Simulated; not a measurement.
The structure below was handed to an optimiser as a first guess. [BHF]+, start shape: bent 120.

```xyz
3

B      0.0745     0.0000    -0.4237
H      1.0636     0.0000     0.1473
F     -1.1381     0.0000     0.2764
```
Charge +1, spin multiplicity 1.

Problem. What does the optimisation end at, by frozen-core CCSD(T)/def2-TZVP, restricted as run?

Solution. After 7 energy evaluations the energy has fallen by 44.7 kcal/mol and the intended bonds are there, in a shape that is linear. The end point (C∞v): minimum.

Final geometry:
```xyz
3

B      0.0129     0.0000    -0.0006
H      1.1906     0.0000    -0.0590
F     -1.2035     0.0000     0.0596
```

Bonds are judged by distance (1.2 times the sum of covalent radii, 1.32 for bridging hydrogen, 1.5 where pieces are held stiffly; atoms across a flat four-ring of two O, N, S or halogen bridges, and doubly bridged s-block atoms, are not joined).
